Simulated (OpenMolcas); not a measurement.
Rh3+ (d6) in a complex was computed by SS-CASPT2, IPEA 0.25 Eh, imaginary shift 0.1 Eh with the d shell active (OpenMolcas, ANO-RCC-VTZP on the metal). Its lowest spin-free states, and all those of the highest spin:

```
2S+1  Degeneracy  E (cm-1)
   3           2         0
   3           1       400
   3           1      1410
   1           1      2780
   1           1      4300
   3           2      5310
   1           1      6180
   1           2      6450
   1           1      7270
   1           1      8350
   1           2      9640
   1           1     20890
   5           2     55590
   5           1     56120
   5           1     58700
   5           1    121780
```

Task: Is the site octahedral, tetrahedral or cube-like, axial, or of lower symmetry?

Result: The states with 2S+1 = 5 have orbital degeneracies 2, 1, 1, 1. There are pairs but no triples, so the site is axial: not cubic, but with a proper or improper axis of order three or more. The run had Rh3+ with 4 ligands (cyanide (C-bound)) in square-planar coordination (D4h) at 1.92 Å. A charge of +0.25 e stands 2.6 Å behind each ligand. Ligand basis ANO-RCC-VDZP.

Roots that are degenerate in the reference are averaged as groups; the widest CASPT2 spread within a group is 36 cm-1 (the 2-fold group of multiplicity 5 near 55600 cm-1 above the lowest state of its run). Shifts and gaps below about the spread of the groups concerned are not significant. Over all roots computed the reference weight is 0.55 to 0.62; the roots of lowest weight are the least certain, and an intruder state may touch them. An orbital doublet at a regular site is open to a Jahn-Teller distortion, which this geometry leaves out. The least metal-like active orbital is 66 % on the metal (Löwdin) and no ligand orbital is active, so the numbers are rough, and ground spin, moment and any spin crossover can be artefacts of this space; highly charged d ions in such sites are as a rule low spin. Ligand-to-metal charge-transfer states are missing. With cyanide B can be far above the real value. With no ligand orbital active B as a rule stays too high, so bands that hang on it stand too high and its fall with covalency is understated. No π* orbital is active, which lowers the field, and the bond length is a model value, so 10Dq can be off either way by tens of per cent, and charge-transfer states below the high d-d states are missing. No measured value stands beside these numbers; the geometry is a model, was not optimised and need not be the one that this ion takes.

Run time: the OpenMolcas run behind this (9 atoms in its input) took 12 min (wall time) on one thread of Arm Neoverse V1. Launch command: `OMP_NUM_THREADS=1 MOLCAS_MEM=2457 MOLCAS_PROJECT=a pymolcas a.inp > a.log`. The host was shared with other jobs, which can slow a run.
